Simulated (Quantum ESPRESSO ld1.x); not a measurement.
Results of a calculation; reference values are marked as such.
No52+, configuration [Kr] 4d10 4f3 5s1 (not the ground configuration). Code: ld1.x of Quantum ESPRESSO 7.5. Model: scalar-relativistic Kohn-Sham, LDA (Slater exchange, Perdew-Zunger correlation), spin-unpolarised, spherical densities, point nucleus.

Radial electron density D(r) = 4 pi r^2 rho(r):

r (bohr),D(r) (e/bohr)
0.0009257,36.38
0.001186,47.93
0.001532,62.66
0.001979,80.18
0.002536,99.18
0.003277,119.3
0.004199,136.9
0.005424,149.5
0.00695,153.3
0.008978,147.7
0.01151,137.2
0.01486,131.7
0.0192,143.5
0.0246,172.7
0.03178,202.2
0.04072,203.4
0.0526,176.8
0.06741,164.8
0.08708,188.0
0.1116,190.1
0.1441,133.9
0.1862,96.45
0.2386,107.8
0.3082,87.24
0.395,37.37
0.5102,8.737
0.6538,1.344
0.8445,0.08306
1.082,0.001425

D(r) has 4 maxima, at r = 0.00679, 0.0364, 0.101, 0.248 bohr, and minima at 0.0145, 0.0643, 0.189 bohr, inside which lie 1.80, 10.72, 29.63 electrons.

Time and hardware: the run behind this took 1.4 s of wall time on one thread (processor not recorded).
